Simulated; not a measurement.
Caution: the restricted solution is unstable towards spin-unrestricted or complex orbitals, so a lower solution exists and this singlet may not be the ground state.  The multiplicity was assumed; other spin states weren't computed.

Cartesian coordinates (Å):
```xyz
29

Ni     0.0001     0.0001     0.0001
O      1.2356     1.3604    -0.0011
O      1.2457    -1.3501     0.0026
C      2.5030     1.2389     0.0008
C      2.5150    -1.2168     0.0034
C      3.1908     0.0120     0.0037
H      4.2825     0.0203     0.0052
C      3.2817     2.5292     0.0003
C      3.2811    -2.5121    -0.0023
H      2.5904     3.3811    -0.0080
H      3.9265     2.5884     0.8915
H      3.9396     2.5808    -0.8816
H      4.3664    -2.3576     0.0508
H      2.9530    -3.1326     0.8460
H      3.0365    -3.0735    -0.9182
O     -1.2355    -1.3603     0.0005
O     -1.2456     1.3502    -0.0018
C     -2.5029    -1.2388    -0.0012
C     -2.5149     1.2169    -0.0027
C     -3.1907    -0.0120    -0.0033
H     -4.2824    -0.0203    -0.0047
C     -3.2816    -2.5292     0.0006
C     -3.2809     2.5122    -0.0010
H     -2.5903    -3.3810    -0.0111
H     -3.9222    -2.5891     0.8948
H     -3.9435    -2.5801    -0.8783
H     -4.3672     2.3572    -0.0211
H     -3.0095     3.0927     0.8949
H     -2.9779     3.1147    -0.8717
```
Charge 0, multiplicity 1.

What is the computed LUMO, HOMO–LUMO gap and HOMO (PBE0-D3(BJ)/def2-TZVP // r2SCAN-D4/def2-SVP)?


| Item | Value |
|---|---|
| LUMO | -1.02 eV |
| HOMO–LUMO gap | 5.09 eV |
| HOMO | -6.11 eV |
